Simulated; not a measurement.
Results of a calculation; reference values are marked as such.
Isoelectronic series with 12 electrons, all held in the configuration [Ne] 3s2, which need not be the ground one along the series. Code: a radial shooting solver on a logarithmic mesh with Libxc functionals. Model: scalar-relativistic Kohn-Sham, PBE, spin-polarised, spherical densities, point nucleus. Total energies (hartree) and orbital eigenvalues (eV):

| ion | E (hartree) | 3s | 2p | 2s |
|---|---|---|---|---|
| Mg | -200.27984 | -4.7055 | -46.6138 | -79.8455 |
| Cl5+ | -454.19581 | -89.4186 | -276.3375 | -336.9459 |
| Ti10+ | -815.77070 | -253.8434 | -680.9897 | -771.6717 |
| Co15+ | -1286.19689 | -496.3287 | -1258.533 | -1383.440 |
| Ge20+ | -1867.24362 | -817.6719 | -2009.859 | -2175.462 |
| Rb25+ | -2561.17138 | -1219.336 | -2936.608 | -3152.448 |
| Mo30+ | -3370.75822 | -1703.280 | -4040.923 | -4320.446 |
| Ag35+ | -4299.35314 | -2271.952 | -5325.391 | -5686.938 |
| Te40+ | -5350.95007 | -2928.341 | -6793.034 | -7261.034 |
| La45+ | -6530.2853 | -3676.051 | -8447.307 | -9053.741 |
| Sm50+ | -7842.9649 | -4519.408 | -10292.11 | -11078.33 |
| Ho55+ | -9295.6326 | -5463.596 | -12331.80 | -13350.81 |
| Hf60+ | -10896.1928 | -6514.855 | -14571.21 | -15890.61 |
| Ir65+ | -12654.1129 | -7680.726 | -17015.66 | -18721.42 |
| Pb70+ | -14580.8403 | -8970.410 | -19671.01 | -21872.48 |
| Fr75+ | -16690.3919 | -10395.26 | -22543.63 | -25380.31 |
| U80+ | -19000.2135 | -11969.50 | -25640.45 | -29291.29 |

Cost: 17 timed runs behind this took 0.08 to 0.11 s of wall time each (median 0.09 s), on one thread (processor not recorded).
